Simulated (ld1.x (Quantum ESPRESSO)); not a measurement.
## Logarithmic derivatives: Sn (Z = 50), RRKJ

Sn (Z = 50), norm-conserving RRKJ (Kleinman–Bylander form), made with ld1.x (Quantum ESPRESSO) 7.5 (PBE, non-relativistic). Core [Kr], reference 4d10 5s2 5p2. Waves: 5s (bound): rc 2.00 bohr; 5p (bound): rc 2.05 bohr; 4d (bound): rc 1.70 bohr. Local part: the d channel. Core correction: none. rho0 = 0.01.

The phase is arctan(r·u′/u) with u = r·R(r), unwrapped; energies in Ry, scanned from -4 to 5 Ry. A pole is an energy at which the radial function vanishes at the test radius. The pseudo phase is shifted by a multiple of π to meet the all-electron one at the reference energy, and phase errors are pseudo minus all-electron; the curves can meet again beyond the range given. Levels narrower than the energy grid can be missing from the lists of poles.

Question: For each channel, where are the poles, and over which energies does the pseudopotential scatter like the atom?

Answer:

```
channel  radius (bohr)  reference energy (Ry)  poles, all-electron  poles, pseudo  unbroken range about the reference energy with phases within 0.05 rad  phase error 1 Ry above the reference energy (rad)
      s           2.24                  -0.72                 2.37           2.07                                                              below 3.1                                             -0.007
      p           2.24                  -0.28                 3.75    -3.62, 3.47                                                             above -3.5                                             -0.006
      d           2.24                  -2.00                -1.81          -1.81                                                              below 1.4                                             +0.002
```

Note: ghost states, extra bound levels that the all-electron valence spectrum of the same l lacks: s at -154.6 eV, p at -49.5 eV. A true bound ghost makes a file unfit for plane-wave use.

Phases in the d channel:

```
E (Ry)  all-electron  pseudo
 -4.00         1.327   1.327
 -3.76         1.315   1.316
 -3.52         1.300   1.301
 -3.28         1.281   1.282
 -3.04         1.255   1.256
 -2.80         1.212   1.214
 -2.56         1.130   1.132
 -2.32         0.869   0.871
 -2.08        -0.863  -0.863
 -1.84        -1.544  -1.544
 -1.60        -1.678  -1.677
 -1.36        -1.739  -1.738
 -1.12        -1.779  -1.777
 -0.88        -1.811  -1.808
 -0.64        -1.840  -1.837
 -0.40        -1.869  -1.865
 -0.16        -1.900  -1.895
  0.08        -1.935  -1.928
  0.32        -1.976  -1.967
  0.56        -2.025  -2.013
  0.80        -2.087  -2.070
  1.04        -2.167  -2.143
  1.28        -2.277  -2.240
  1.52        -2.431  -2.374
  1.76        -2.651  -2.563
  2.00        -2.957  -2.829
  2.24        -3.325  -3.169
  2.48        -3.671  -3.524
  2.72        -3.937  -3.820
  2.96        -4.124  -4.036
  3.20        -4.255  -4.188
  3.44        -4.349  -4.296
  3.68        -4.419  -4.376
  3.92        -4.473  -4.437
  4.16        -4.516  -4.485
  4.40        -4.551  -4.524
  4.64        -4.581  -4.556
  4.88        -4.606  -4.583
```

Timing: the calculation behind this needed 2 s on one thread (processor not recorded).
